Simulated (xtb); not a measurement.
xtb input:

```bash
xtb mol.xyz --gfn 1 --opt tight --chrg 0 --uhf 0
```
mol.xyz:
```
14

C     -2.12111203     0.92514078     0.33471755
C     -1.12963774     0.04767193     0.18144618
C     -1.32142954    -1.44048308     0.24247119
C      0.25930458     0.57113988    -0.06349197
O      0.49286851     1.76252836    -0.14504211
Si     1.76241909    -0.64138470    -0.26065134
H     -1.92054438     1.98710520     0.28061164
H     -3.14003780     0.60670199     0.51526561
H     -0.72145678    -1.88791226     1.03928970
H     -2.36477144    -1.69234339     0.42722873
H     -1.01995506    -1.92003753    -0.69246502
H      1.92018798    -1.46917757     0.95974191
H      1.54339155    -1.55189912    -1.41057605
H      2.96361922     0.18590475    -0.48049877
```

### Question
What final total energy does it print?

### Answer
-19.28508 Eh (GFN1-xTB).
